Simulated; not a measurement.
Start from `C=CC(=C)[SiH3]` and change one atom or group to get `C=C([SiH3])S`.

PBE0-D4/def2-TZVP geometries, multiplicity 1. Each molecule was computed in one conformer, which needn't be the lowest.

| property | `C=CC(=C)[SiH3]` |
| --- | --- |
| size of the dipole moment (ωB97M-V/def2-TZVPP) / D | 0.73 |
| HOMO–LUMO gap (PBE0/def2-TZVPP) / eV | 5.92 |
| size of the dipole moment (PBE/def2-TZVPP) / D | 0.72 |
| LUMO energy (B3LYP/def2-TZVPP) / eV | -1.32 |
| HOMO–LUMO gap (PBE/def2-TZVPP) / eV | 4.00 |
| size of the dipole moment (B3LYP/def2-TZVPP) / D | 0.70 |

Q: Give the same properties after the change, and the shifts. (An estimate is asked.)

A: The calculation gave: 
```csv
property,`C=C([SiH3])S`,shift
size of the dipole moment (ωB97M-V/def2-TZVPP) / D,1.16,0.43
HOMO–LUMO gap (PBE0/def2-TZVPP) / eV,6.14,0.22
size of the dipole moment (PBE/def2-TZVPP) / D,1.08,0.36
LUMO energy (B3LYP/def2-TZVPP) / eV,-0.74,0.58
HOMO–LUMO gap (PBE/def2-TZVPP) / eV,4.13,0.13
size of the dipole moment (B3LYP/def2-TZVPP) / D,1.11,0.41
```

With PBE0 the HOMO rises by 0.35 eV and the LUMO rises by 0.57 eV, so the gap widens by about 0.22 eV. PBE moves the HOMO by 0.46 eV and ωB97M-V by 0.33 eV. The zero-point energy changes by -89.1 kJ/mol with -9 modes. Dipoles are sizes alone; their direction can turn.

B3LYP here is the variant with VWN-RPA as its local correlation; programs differ in this.

Positive LUMOs are unbound, so they and the gaps depend on the basis.

Wall times of runs on species here (10 to 13 atoms): PBE0-D4/def2-TZVPP single point (2 runs), 2.7 to 4.2 s each; B97M-V/def2-TZVPP single point (2 runs), 8.5 to 14 s each; wB97M-V/def2-TZVPP single point (2 runs), 11 to 17 s each; PBE0-D4/def2-TZVP relaxation (2 runs), 20 to 29 s each; PBE0-D4/def2-TZVP vibrational analysis (2 runs), 2.7 to 2.9 min each. They ran on 2 to 4 threads of Arm Neoverse V2. The hosts were shared, and the program was a development build.
